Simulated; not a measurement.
Basis-set extrapolation for `COc1cccc(C(=O)O)c1` (PBE0-D4/def2-TZVP geometry, frozen core). Multiplicity 1, RHF reference.

|  | def2-TZVPP | def2-QZVPP |
| --- | --- | --- |
| HF | -532.415613 | -532.438365 |
| MP2 correlation | -1.959531 | -2.096487 |
| CCSD(T) correlation | -2.081343 | not run |

Energies in hartree. Use E(X) = E(∞) + A·exp(−7.88·√X) for Hartree–Fock and E(X) = E(∞) + B·X^(−2.97) for correlation, with X = 3 and 4, and add CCSD(T) minus MP2 of the smaller set to the MP2 limit.

**Question.** What is the CCSD(T) energy at the basis-set limit?

**Answer.** HF limit: -532.438365 + (-0.022752) × 0.13774 = -532.44150. MP2 limit: -2.096487 + (-0.136956) × 0.74074 = -2.19794. Higher-order term: -2.081343 − (-1.959531) = -0.12181. Total: -534.76125 hartree, 693.9 kJ/mol below CCSD(T)/def2-TZVPP.

Wall time of a run on this molecule: CCSD(T)/def2-TZVPP single point, 32 s. It ran on one NVIDIA H100 GPU, with 4 threads of AMD EPYC 7R13. Shared host and GPU; development build.
